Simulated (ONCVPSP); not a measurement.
**An odd input for ONCVPSP 4.0.1 (At)**

Command:

```bash
oncvpspr.x < At.dat > At.out
```

Input:

```
# ATOM AND REFERENCE CONFIGURATION
# atsym  z   nc   nv     iexc    psfile
  At 85.00   10    5        4      upf
#
#   n    l    f
    1    0    2.00
    2    0    2.00
    2    1    6.00
    3    0    2.00
    3    1    6.00
    3    2   10.00
    4    0    2.00
    4    1    6.00
    4    2   10.00
    4    3   14.00
    5    0    2.00
    5    1    6.00
    5    2   10.00
    6    0    1.50
    6    1    5.50
#
# PSEUDOPOTENTIAL AND OPTIMIZATION
# lmax
    2
#
#   l,   rc,      ep,       ncon, nbas, qcut
    0    1.35    0.00    4    8    8.00
    1    1.50    0.00    4    8   11.20
    2    1.05    0.00    5    8    7.80
#
# LOCAL POTENTIAL
# lloc, lpopt,  rc(5),   dvloc0
    4    5    0.95    3.00
#
# VANDERBILT-KLEINMAN-BYLANDER PROJECTORs
# l, nproj, debl
    0    2    2.10
    1    2    1.20
    2    2    0.00
#
# MODEL CORE CHARGE
# icmod, fcfact, rcfact
    1    0.45    0.00
#
# LOG DERIVATIVE ANALYSIS
# epsh1, epsh2, depsh
   -8.00    5.00    0.04
#
# OUTPUT GRID
# rlmax, drl
    6.00    0.01
#
# TEST CONFIGURATIONS
# ncnf
    4
# nvcnf
#   n    l    f
    5
    5    0    2.00
    5    1    6.00
    5    2   10.00
    6    0    2.00
    6    1    5.00
#
    5
    5    0    2.00
    5    1    6.00
    5    2   10.00
    6    0    2.00
    6    1    4.00
#
    5
    5    0    2.00
    5    1    6.00
    5    2   10.00
    6    0    2.00
    6    1    3.00
#
    5
    5    0    2.00
    5    1    5.00
    5    2   10.00
    6    0    2.00
    6    1    5.00
#
```

Output (end):

```

    Fraction of norm inside rc  0.070612
    Optimizing pswf for qcut=  11.19 a_B^-1,  ecut=  62.61 Ha
    Residual kinetic energy error=  2.82D-08 Ha

    Energy error per electron        Cutoff
         Ha          eV             Ha
         0.01000     0.27211       13.49
         0.00100     0.02721       32.05
         0.00010     0.00272       42.29
         0.00001     0.00027       49.81

Calculating optimized projector #   1

 for l=   1

    Fraction of norm inside rc  0.981101
    Optimizing pswf for qcut=  11.19 a_B^-1,  ecut=  62.61 Ha
    Residual kinetic energy error=  2.38D-08 Ha

    Energy error per electron        Cutoff
         Ha          eV             Ha
         0.01000     0.27211       20.19
         0.00100     0.02721       24.57
         0.00010     0.00272       29.26
         0.00001     0.00027       44.01

Calculating optimized projector #   2

 for l=   1

    Fraction of norm inside rc  0.125747
    Optimizing pswf for qcut=  11.19 a_B^-1,  ecut=  62.61 Ha
    Residual kinetic energy error=  5.14D-08 Ha

    Energy error per electron        Cutoff
         Ha          eV             Ha
         0.01000     0.27211       17.03
         0.00100     0.02721       22.50
         0.00010     0.00272       41.43
         0.00001     0.00027       50.02
oncvpsp: ERROR debl =   2.100333333�?

H   0.000
for l=
```

Problem. This input was made by a single change from one that runs to its end. What was changed?

Solution. The change: debl of l = 2 set to 0.00 Ha. The program stops during the generation: "oncvpsp: ERROR debl = 2.100333333�?".

Cost: of two timed runs behind this (1 unconverged or failed), the shorter lasted 1.1 s of wall time and the longer 8.2 s, on one thread (processor not recorded).
